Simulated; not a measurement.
Reaction (redistribution): `F[SiH](Cl)S[SiH2]Cl` + `FCO[SiH2][SiH3]` → `F[Si](F)(Cl)S[SiH2]Cl` + `CO[SiH2][SiH3]`

Calculated with an electronic-structure code (gas phase, PBE0-D4/def2-TZVP geometries, no zero-point term in ΔE). CCSD(T)/CBS adds triple-zeta CCSD(T) − MP2 to the extrapolated MP2 energy (def2 sets, frozen cores). Functionals use def2-TZVPP. One conformer a species, not always the lowest.

```json
{"level": "ωB97X-V", "ΔE (kcal/mol)": "-44.4", "difference from CCSD(T)/CBS": "2.7"}
{"level": "ωB97M-V", "ΔE (kcal/mol)": "-45.5", "difference from CCSD(T)/CBS": "1.6"}
{"level": "B2PLYP", "ΔE (kcal/mol)": "-46.2", "difference from CCSD(T)/CBS": "0.9"}
{"level": "PBE0", "ΔE (kcal/mol)": "-44.0", "difference from CCSD(T)/CBS": "3.1"}
{"level": "HF/def2-TZVPP", "ΔE (kcal/mol)": "-46.3", "difference from CCSD(T)/CBS": "0.8"}
{"level": "SCS-MP2/def2-TZVPP", "ΔE (kcal/mol)": "-47.1", "difference from CCSD(T)/CBS": "0.0"}
{"level": "CCSD/def2-TZVPP", "ΔE (kcal/mol)": "-46.5", "difference from CCSD(T)/CBS": "0.6"}
{"level": "HF/def2-QZVPP", "ΔE (kcal/mol)": "-47.0", "difference from CCSD(T)/CBS": "0.1"}
{"level": "MP2/def2-QZVPP", "ΔE (kcal/mol)": "-48.8", "difference from CCSD(T)/CBS": "-1.7"}
{"level": "CCSD/CBS(def2)", "ΔE (kcal/mol)": "-47.5", "difference from CCSD(T)/CBS": "-0.4"}
{"level": "CCSD(T)/CBS", "ΔE (kcal/mol)": "-47.1", "difference from CCSD(T)/CBS": "0"}
```

Largest T1 diagnostic among the species: 0.013.

From PBE to PBE0 (25 % exact exchange), in def2-TZVPP and without D4, ΔE moves by −1.5 kcal/mol.

CCSD(T)/CBS has its own doubt, a few kJ/mol and more with outer-core shells, so smaller differences from it don't rank the levels.

Wall times of runs on species here (9 to 12 atoms): PBE0-D4/def2-TZVPP single point (4 runs), 3.4 to 8 s each on 2 to 4 threads, plus one NVIDIA H100 GPU for 2 of the runs; PBE0-D4/def2-TZVP vibrational analysis, 2.9 min on 4 threads. They ran on AMD EPYC 7R13 or Arm Neoverse V1 (where recorded). Some hosts and some GPUs were shared, so the times are rough. The program was a development build.
